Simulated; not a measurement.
`[CH3][Zn][TeH]` + acetylene → `C#C[TeH]` + `[CH3][ZnH]`  (formal exchange of groups at a Te–Zn bond)

Program: an electronic-structure code. Geometries: PBE0-D4/def2-TZVP. ΔE: electronic, gas phase. CCSD(T)/CBS is the MP2 limit (def2-TZVPP, def2-QZVPP) plus CCSD(T) − MP2 in def2-TZVPP, frozen cores. This one scheme is used for every species. DFT in def2-TZVPP. def2 core potentials past Kr. For Te outer-core shells are correlated without core-valence functions, which leaves a few kJ/mol of doubt a bond. Scalar relativity is left out up to krypton.

`[CH3][Zn][TeH]`:

```xyz
7

C     0.814   -1.120   -0.184
Zn   -0.503    0.309   -0.170
Te   -2.196    2.140   -0.156
H     1.337   -1.150   -1.142
H     1.550   -0.960    0.607
H     0.333   -2.086   -0.018
H    -1.336    2.867    1.063
```

`C#C`:

Cartesian coordinates in Å:
```
C -0.132 0.405 0.421
C 0.132 -0.405 -0.421
H -0.367 1.124 1.170
H 0.367 -1.124 -1.170
```

`C#C[TeH]`:

```xyz
5

C     0.049   -0.390    1.329
C    -0.202   -0.161    0.173
Te   -0.755    0.145   -1.744
H     0.282   -0.585    2.350
H     0.625    0.991   -2.110
```

`[CH3][ZnH]`:

Cartesian coordinates in Å:
```
C -0.511 0.430 0.236
Zn 0.890 -0.749 -0.410
H -0.490 0.504 1.326
H -0.394 1.438 -0.171
H -1.499 0.064 -0.056
H 2.004 -1.687 -0.925
```

```csv
level,ΔE (kJ/mol)
PBE0,154.6
MP2/def2-TZVPP,148.9
```

Q: What does CCSD(T)/CBS give? (Estimate.)

A: Computed: +159.3 kJ/mol. The listed levels differ from it by -4.7, -10.4 kJ/mol.

Largest T1 diagnostic among the species: 0.014.

At CCSD(T), def2-SVP lies +7.2 kJ/mol from the extrapolated value and def2-TZVPP −12.7 kJ/mol. From r2SCAN to r2SCAN0 (25 % exact exchange), in def2-TZVPP and without D4, ΔE moves by +8.3 kJ/mol. Leaving LDA and LC-ωPBE aside and taking each functional with its dispersion term where it has one, the values, not all of them listed here, spread over 28.0 kJ/mol, from B97M-V to BHLYP-D4.

Wall times of runs on species here (4 to 7 atoms): CCSD(T)/def2-SVP single point (2 runs), 0.25 to 1.9 s each on 2 threads; BHLYP-D4/def2-TZVPP single point (4 runs), 0.4 to 2.4 s each on 2 to 4 threads; B97M-V/def2-TZVPP single point (4 runs), 0.85 to 6.5 s each on 2 to 4 threads; PBE0-D4/def2-TZVP relaxation (4 runs), 2.4 to 12 s each on 2 to 4 threads; CCSD(T)/def2-QZVPP single point, 10 s on 2 threads; PBE0-D4/def2-TZVP vibrational analysis (4 runs), 6 to 60 s each on 2 to 4 threads. They ran on Arm Neoverse V1 or Arm Neoverse V2 (where recorded). Some hosts were shared with other jobs. The program was a development build.
